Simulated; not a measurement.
Results of a calculation; reference values are marked as such.
Cu II, configuration [Ar] 3d10.

Level of theory: Dirac Kohn-Sham, LDA (Slater exchange, Perdew-Wang correlation), spin-unpolarised, spherical densities, finite nucleus; Fermi nuclear charge, rms radius 3.8823 fm (a radial shooting solver on a logarithmic mesh with Libxc functionals).

Energy parts (hartree):
| part | energy |
|---|---|
| total | -1651.99884 |
| kinetic | 1679.91773 |
| electron-nucleus | -3976.03837 |
| Hartree | 708.90941 |
| exchange-correlation | -64.78762 |

Orbitals (lengths in bohr, moments of r in powers of bohr; <r^-3> diverges for s and p1/2):
| orbital | occ. | eigenvalue (hartree) | <r^2> | <1/r> | <r^-3> |
|---|---|---|---|---|---|
| 1s1/2 | 2 | -324.8538 | 0.003667 | 29.11 | - |
| 2s1/2 | 2 | -39.26497 | 0.06547 | 6.346 | - |
| 2p1/2 | 2 | -34.48073 | 0.05133 | 6.309 | - |
| 2p3/2 | 4 | -33.72912 | 0.05289 | 6.169 | 684.1 |
| 3s1/2 | 2 | -4.51295 | 0.5903 | 2.000 | - |
| 3p1/2 | 2 | -3.03061 | 0.6560 | 1.866 | - |
| 3p3/2 | 4 | -2.93558 | 0.6757 | 1.832 | 87.04 |
| 3d3/2 | 4 | -0.52081 | 1.399 | 1.391 | 7.771 |
| 3d5/2 | 6 | -0.51072 | 1.429 | 1.379 | 7.560 |

The highest occupied level is 3d5/2 at -13.898 eV. The electron density at the nucleus is 2.207e+04 e/bohr^3. Summed over all electrons, <r^2> = 19.82 bohr^2, which gives a Langevin (diamagnetic) susceptibility term of -15.7 x 10^-6 cm^3/mol.

Cost: the run behind this took 0.08 s of wall time on one thread (processor not recorded).
